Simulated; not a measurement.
Values are calculated unless marked as measured or tabulated.
All-electron atom: the bohrium ion Bh2+ in [Rn] 5f14 6d4 7s1.

Code: a radial shooting solver on a logarithmic mesh with Libxc functionals. Model: scalar-relativistic Kohn-Sham, PBE, spin-polarised, spherical densities, point nucleus; open shells are filled with parallel spins first (spin-orbit coupling, left out, can overturn this in heavy ions); hard spherical wall at 8 bohr.

Energy parts (eV):
total: -1131130.86
kinetic: 1460026.59
electron-nucleus: -2980560.15
Hartree: 406437.07
exchange-correlation: -17034.38

Orbitals (lengths in bohr, moments of r in powers of bohr):
orbital,occ.,eigenvalue (eV),<r^2>,<r^4>,<r>
1s up,1,-170813.7,0.0001632,8.163e-08,0.01062
1s down,1,-170813.6,0.0001632,8.163e-08,0.01062
2s up,1,-34024.16,0.002391,0.00001027,0.04463
2s down,1,-34024.05,0.002391,0.00001027,0.04463
2p up,3,-26224.38,0.002397,0.00001161,0.04412
2p down,3,-26224.28,0.002397,0.00001161,0.04412
3s up,1,-9004.542,0.01549,0.0003642,0.1161
3s down,1,-9004.504,0.01549,0.0003642,0.1161
3p up,3,-6912.183,0.01808,0.0005121,0.1247
3p down,3,-6912.144,0.01808,0.0005121,0.1247
3d up,5,-5545.637,0.01533,0.0004077,0.1146
3d down,5,-5545.563,0.01533,0.0004077,0.1146
4s up,1,-2512.183,0.06955,0.006890,0.2482
4s down,1,-2512.091,0.06955,0.006890,0.2482
4p up,3,-1835.333,0.08631,0.01077,0.2758
4p down,3,-1835.247,0.08631,0.01077,0.2758
4d up,5,-1314.631,0.09308,0.01312,0.2847
4d down,5,-1314.529,0.09308,0.01312,0.2847
4f up,7,-812.6868,0.08549,0.01240,0.2720
4f down,7,-812.5915,0.08548,0.01240,0.2720
5s up,1,-630.2763,0.2742,0.1044,0.4952
5s down,1,-630.0584,0.2742,0.1044,0.4952
5p up,3,-408.9992,0.3642,0.1873,0.5697
5p down,3,-408.8112,0.3642,0.1872,0.5697
5d up,5,-224.1476,0.4779,0.3383,0.6492
5d down,5,-223.9563,0.4773,0.3369,0.6489
5f up,7,-54.9253,0.8190,1.219,0.8326
5f down,7,-54.4014,0.8025,1.151,0.8256
6s up,1,-117.3147,1.232,2.155,1.051
6s down,1,-116.2762,1.216,2.090,1.044
6p up,3,-63.0094,1.986,5.806,1.331
6p down,3,-60.8851,1.939,5.530,1.315
6d up,4,-22.7552,4.406,31.60,1.962
6d down,0,-19.5263,4.404,32.21,1.956
6f up,0,-4.2875,19.44,498.8,4.221
7s up,1,-24.0001,7.143,73.31,2.532
7s down,0,-20.7650,7.327,77.77,2.564
7p up,0,-14.1858,12.65,223.4,3.376
7d up,0,-6.1365,22.17,622.0,4.504

The highest occupied level is 6d up at -22.755 eV. Summed over all electrons, <r^2> = 60.94 bohr^2, which gives a Langevin (diamagnetic) susceptibility term of -48.3 x 10^-6 cm^3/mol. Spin moment in Bohr magnetons: 5. The density falls to 0.001 e/bohr^3 at r = 4.00 bohr.

Run time: the calculation behind this took 0.39 s on one thread (processor not recorded).
